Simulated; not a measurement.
Valence configurations of the fermium ion Fm3+ (all share [Rn]). Calculated with a radial shooting solver on a logarithmic mesh with Libxc functionals: Dirac Kohn-Sham, PBE, spin-unpolarised, spherical densities, point nucleus; open shells fill j = l - 1/2 first. Energies are relative to 5f11; eigenvalues in eV.

valence          E (eV)  e(5f5/2)  e(5f7/2)  e(6d3/2)  e(7p1/2)  e(7s1/2)
5f11              0.000   -35.522   -33.444         -         -         -
5f9 7p2          39.648   -51.420   -49.123         -   -23.380         -
5f10 6d1         10.735   -40.158   -37.983   -25.774         -         -
5f9 7s2          27.308   -49.544   -47.253         -         -   -28.539
5f10 7s1         11.185   -42.355   -40.171         -         -   -26.578
5f10 7p1         16.929   -43.327   -41.140         -   -21.379         -
5f7 7s2 7p2      89.804   -66.491   -63.978         -   -26.115   -33.150
5f9.5 6d0.5 7p1  23.889   -45.729   -43.494   -28.800   -21.702         -
5f10.5 7s0.5      4.999   -38.888   -36.757         -         -   -25.596
5f9 7s1 7p1      33.460   -50.488   -48.195         -   -22.899   -29.070

NIST lists [Rn] 5f11 as the ground configuration; this level of theory agrees among the configurations tried. The energies are those of spherical spin-averaged densities, not of single terms.

Timing: 10 timed runs behind this took 0.21 to 0.24 s of wall time each (median 0.22 s), on one thread (processor not recorded).
